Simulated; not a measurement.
cyclobutylmethylsilane (C₅H₁₂Si), SMILES [SiH3]CC1CCC1.

Geometry: r2SCAN-D4/def2-SVP. Other conformers were not sampled.

Two levels are set side by side: PBE/def2-SVPD and PBE0/def2-SVPD. Energy differences of separate SCF runs at the same geometry; the states with an electron removed or added have multiplicity 2 and 2. Differences are taken from unrounded values.

```json
[
 {"quantity": "vertical ionisation energy (eV)", "PBE0": "9.87", "PBE": "9.53", "PBE minus PBE0": "-0.35"},
 {"quantity": "vertical singlet–triplet gap (eV)", "PBE0": "7.31", "PBE": "6.80", "PBE minus PBE0": "-0.51"}
]
```
